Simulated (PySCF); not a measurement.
GeFCl2Br, SMILES [F][Ge]([Cl])([Cl])[Br].

Geometry optimised at B3LYP-D3(BJ)/def2-SVP.

The numbers are results of B3LYP-D3(BJ)/def2-SVP (PySCF 2.14.0), not measurements.

Frequencies are harmonic and unscaled.

```tsv
mode	ν (cm⁻¹)	IR (km/mol)	Raman (Å⁴/amu)	depolarisation	moving atoms (share of kinetic energy)
1	109	0.5	2.8	0.75	Cl 57 %, Br 25 %, Ge 11 %
2	121	0.4	2.7	0.72	Cl 62 %, F 17 %, Br 16 %
3	156	4.3	2.3	0.62	Cl 52 %, Ge 34 %, F 8 %
4	195	13.9	3.1	0.60	F 60 %, Br 22 %, Cl 14 %
5	208	16.5	2.0	0.75	F 61 %, Cl 24 %, Ge 14 %
6	312	32.3	10.5	0.05	Br 39 %, Ge 38 %, Cl 19 %
7	429	67.4	9.3	0.13	Cl 64 %, Ge 33 %
8	460	87.0	4.0	0.75	Cl 58 %, Ge 42 %
9	733	70.0	4.7	0.13	F 79 %, Ge 21 %
```
